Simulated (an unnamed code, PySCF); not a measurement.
trans-1,3-butadiene (C₄H₆), singlet, geometry from GFN2-xTB, with bond 10-4 at 1.4 times its length. Base run: CASSCF(2,3)/STO-3G (PySCF).

PySCF was given this input:
```python
from pyscf import gto, scf, mcscf
import numpy

mol = gto.Mole()
mol.atom = '''
    C     0.60098404    1.72988493    0.00660394
    C     0.60182532    0.40139553    0.00497869
    C    -0.60182532   -0.40139553   -0.00497869
    C    -0.60098404   -1.72988493   -0.00660394
    H     1.51231978    2.30275383    0.01410017
    H    -0.31829171    2.29293121    0.00044354
    H     1.53714210   -0.14365640    0.01128075
    H    -1.53714210    0.14365640   -0.01128075
    H     0.31829171   -2.29293121   -0.00044354
    H    -1.87685408   -2.53190139   -0.01709866
'''
mol.basis = 'sto-3g'
mol.verbose = 4
mol.build()

mf = scf.RHF(mol)
mf.kernel()
mc = mcscf.CASSCF(mf, 3, 2)
mc.fix_spin_(ss=0.0)
mc.kernel()
occ = numpy.linalg.eigvalsh(mc.fcisolver.make_rdm1(mc.ci, mc.ncas, mc.nelecas))[::-1]
ss = mc.fcisolver.spin_square(mc.ci, mc.ncas, mc.nelecas)[0]
print('natural occupations', occ.round(4), ' <S^2>', round(ss, 4))
```

Programs used: unnamed code, PySCF; a row that names a program was run with it.

The base run was repeated with changes; each row names its change, and settings that it needs were set with it.

```
change                                                ΔE vs base (kcal/mol)                      natural occupations  <S^2> of the state
----------------------------------------------------  ---------------------  ---------------------------------------  ------------------
base                                                                  0.000                           1.92 0.08 0.00                0.00
state_average = 2 states                                                  …                                        -                   -
code = unnamed                                                        -11.68                                        -                   -
conv_tol = 1e-5                                                       0.000                           1.92 0.08 0.00                0.00
orbitals = fixed (CASCI)                                                  …                           1.93 0.07 0.00                0.00
active space = 6 electrons, 7 orbitals                                -65.5       1.92 1.91 1.84 0.16 0.09 0.08 0.00                0.00
code = unnamed; correction = SC-NEVPT2, all electrons                 -148.7                                        -                   -
orbitals = fixed (CASCI); correction = SC-NEVPT2                          …                           1.93 0.07 0.00                0.00
active space = 6 electrons, 8 orbitals                                -65.7  1.92 1.91 1.84 0.16 0.09 0.08 0.00 0.00                0.00
fix_spin_ = off                                                       0.000                           1.92 0.08 0.00                0.00
solver = newton                                                       0.000                           1.92 0.08 0.00                0.00
```

**Question.** Some entries are withheld; supply them.

**Answer.** 
- state_average = 2 states, ΔE vs base (kcal/mol): -1.18
- orbitals = fixed (CASCI), ΔE vs base (kcal/mol): 1.18
- orbitals = fixed (CASCI); correction = SC-NEVPT2, ΔE vs base (kcal/mol): -152.8

Active orbitals are taken around the Fermi level unless the row says otherwise; CASSCF can end in different local minima, and two programs can end on different orbitals. State-averaged rows give the lowest state. Here the base run did not reach the lowest CASSCF(2,3) solution: the unnamed-code run lies 11.68 kcal/mol below it. That is why the state-averaged row can be negative; state averaging cannot put the ground state below its best state-specific energy.
